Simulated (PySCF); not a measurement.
How methods differ on the fine-structure interval of Rn⁷³⁺

Rn⁷³⁺ [Ne] 3s2 3p1 [3p1/2^1, M_J = 1/2] → Rn⁷³⁺ [Ne] 3s2 3p1 [3p3/2^1, M_J = 3/2], as a difference of total energies. All numbers are calculated (PySCF 2.14, the two-component X2C-1e Hamiltonian, in an uncontracted even-tempered set (17 s from 28 bohr⁻², ratio 2.4; 14 p from 36 bohr⁻², ratio 2.4; 4 d from 120 bohr⁻², ratio 2.6; 4 f from 180 bohr⁻², ratio 2.6)). Correlated levels: 1s2 frozen; the 44 highest virtual spinors dropped. "Screened" scales the spin-orbit matrix elements by Boettger's factors to mimic the two-electron term; Breit and QED terms are absent.

```tsv
method	fine-structure interval (cm⁻¹)
GHF (screened spin-orbit)	6145400
GMP2 (screened spin-orbit)	6136900
GHF (bare spin-orbit)	6315900
```
